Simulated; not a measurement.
A set of 12 reactions (redistribution), with CCSD(T)/CBS values in kJ/mol:

```tsv
reaction	ΔE
`C=[N][AlH][SiH3]` + `COB(S)Br` → `C=[N][AlH][SiH2]Br` + `COBS`	-18.9
`F[CH](F)[AlH][SiH3]` + `F[CH2][InH2]` → `F[CH2][AlH][SiH3]` + `F[CH](F)[InH2]`	0.8
`SB1CO1` + `C[SiH](F)Cl` → `FB1CO1` + `C[SiH](S)Cl`	32.1
`O[Si](Cl)(Br)Br` + `F[Si]1(F)BC1` → `O[Si](F)(Cl)Br` + `F[Si]1(Br)BC1`	-12.2
`CN[SiH](C)N` + `C[CH](C)[Mg][OH]` → `CN[SiH](C)O` + `C[CH](C)[Mg][NH2]`	19.3
`C[O][Al]([F])[F]` + `F[SiH2][SiH2]Cl` → `[F][Al]([F])[F]` + `CO[SiH2][SiH2]Cl`	-10.6
`[SiH3][SbH][SiH3]` + `F[CH]1[S][GeH2]1` → `[F][SbH][SiH3]` + `[SiH3][CH]1[S][GeH2]1`	-87.9
`O[SiH2]C(F)F` + `C=C[SiH2][AlH2]` → `C=C[SiH2][SiH2]O` + `F[CH](F)[AlH2]`	11.3
`[SnH3][SnH3]` + `[F][Al]([SiH3])[Cl]` → `[SiH3][Al]([Cl])[SnH3]` + `[F][SnH3]`	158.2
`O[CH2][Al]([SH])[Br]` + `CBN(C)C` → `C[N](C)[Al]([SH])[Br]` + `CBCO`	37.6
`B[S][AlH][NH2]` + `CBNC` → `C[NH][AlH][NH2]` + `BSBC`	96.6
`[CH3][SnH]([OH])[Br]` + `CO[SiH2]N` → `C[O][SnH]([OH])[Br]` + `C[SiH2]N`	80.2
```

Gas-phase electronic energies from the program, PBE0-D4/def2-TZVP geometries. CCSD(T)/CBS adds triple-zeta CCSD(T) − MP2 to the extrapolated MP2 energy (def2 sets, frozen cores). This one scheme is used for every species. DFT in def2-TZVPP. B3LYP here is the variant with VWN-RPA as its local correlation; programs differ in this. def2 core potentials past Kr. For Br, Ge, In, Mg, Sb, Sn outer-core shells are correlated without core-valence functions, which leaves a few kJ/mol of doubt a bond. Scalar relativity is left out up to krypton. One conformer a species, not always the lowest. Close contacts that the SMILES don't draw, and that count in the energies: Al···F 1.99 Å in `F[CH](F)[AlH][SiH3]`; Al···F 1.96 Å in `F[CH](F)[AlH2]`.

Q: Give the mean, mean absolute and largest difference (level minus CCSD(T)/CBS, kJ/mol) for: PBE-D4, r2SCAN-D4, PBE0-D4, ωB97X-V, B2PLYP, PBE, r2SCAN, B3LYP, MP2/def2-TZVPP, SCS-MP2/def2-TZVPP, CCSD(T)/def2-TZVPP, HF/def2-QZVPP, MP2/def2-QZVPP, CCSD/CBS(def2). (Estimate.)

A: The calculation gave: 
| level | mean | mean absolute | largest |
| --- | --- | --- | --- |
| PBE-D4 | 0.5 | 6.0 | 23.2 |
| r2SCAN-D4 | 0.4 | 4.0 | 14.3 |
| PBE0-D4 | 1.3 | 5.0 | 22.1 |
| ωB97X-V | -0.4 | 2.4 | -7.9 |
| B2PLYP | 0.5 | 1.8 | 4.5 |
| PBE | 0.8 | 6.1 | 23.4 |
| r2SCAN | 0.5 | 4.1 | 14.4 |
| B3LYP | 0.3 | 3.6 | 7.9 |
| MP2/def2-TZVPP | 1.9 | 2.8 | 8.6 |
| SCS-MP2/def2-TZVPP | 0.5 | 1.9 | 4.7 |
| CCSD(T)/def2-TZVPP | 1.3 | 2.4 | 10.0 |
| HF/def2-QZVPP | -2.1 | 7.7 | 16.2 |
| MP2/def2-QZVPP | 0.9 | 2.6 | 8.6 |
| CCSD/CBS(def2) | -0.1 | 1.9 | 4.0 |

The largest T1 diagnostic in the set is 0.015, for `C=[N][AlH][SiH3]` (customary mark 0.02).

CCSD(T)/CBS is a level of theory with its own doubt, and the functionals carry their triple-zeta basis error, so these figures describe this set and don't rank the functionals.

Wall-clock times of runs on species here (4 to 15 atoms): PBE-D4/def2-TZVPP single point (48 runs), 0.35 to 5.5 s each on 2 to 4 threads, plus one NVIDIA H100 GPU for one of the runs; wB97X-V/def2-TZVPP single point (48 runs), 0.75 to 16 s each on 2 to 4 threads, plus one NVIDIA H100 GPU for one of the runs; CCSD(T)/def2-QZVPP single point (3 runs), 20 to 22 s each on 2 to 4 threads, plus one NVIDIA H100 GPU for 2 of the runs; PBE0-D4/def2-TZVP vibrational analysis (37 runs), 22 s to 3.7 min each on 2 to 4 threads, plus one NVIDIA H100 GPU for one of the runs. They ran on various AMD EPYC, Arm Neoverse and Intel Xeon processors (where recorded). Some hosts and some GPUs were shared with other jobs. The program was a development build.
